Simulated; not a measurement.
Trial structure: Ge2Se3, start arrangement: linear chain, atoms in the order Ge-Se-Se-Se-Ge.

```xyz
5

Ge     0.0000     0.0000    -4.8357
Se     0.0000     0.0000    -2.4179
Se     0.0000     0.0000     0.0000
Se     0.0000     0.0000     2.4179
Ge     0.0000     0.0000     4.8357
```
Charge 0, spin multiplicity 1.

### Question
Does this structure survive relaxation with B3LYP (VWN5)-D3(BJ)/def2-TZVP, restricted, and what comes out?

### Answer
After 5 energy evaluations the energy has fallen by 0.95 eV and the network of the start is kept, and the end is a linear chain Ge–Se–Se–Se–Ge. The end point (D∞h): first-order saddle, 93i cm⁻¹ (smaller imaginary values count as noise). The lowest imaginary mode moves mainly Se3. The symmetry of the start probably held the run here.
Followed downhill from there, the structure relaxes by a further 0.062 eV and now it ends as a complex of GeSe2 + GeSe (closest contact Se3···Se4 3.2 Å). No longer counted as bonds: Se3–Se4 (2.54 → 3.16 Å). The end point (C∞v): not proven a minimum (small imaginary modes left: 11i, 11i cm⁻¹).

Final geometry:
```xyz
5

Ge     0.0000     0.0000    -4.8064
Se     0.0000     0.0000    -2.6280
Se     0.0000     0.0000    -0.3450
Se     0.0000     0.0000     2.8145
Ge     0.0000     0.0000     4.9721
```

Another start of this set ends 2.99 eV lower at this level ([Ge]1[Se][Ge]2=[Se@@]1[Se]2; C1). The multiplicity was held at 1; other spin states were not compared, and one may lie lower. Bonds are judged by distance (1.2 times the sum of covalent radii, 1.32 for bridging hydrogen, 1.5 where pieces are held stiffly; atoms across a flat four-ring of two O, N, S or halogen bridges, and doubly bridged s-block atoms, are not joined).
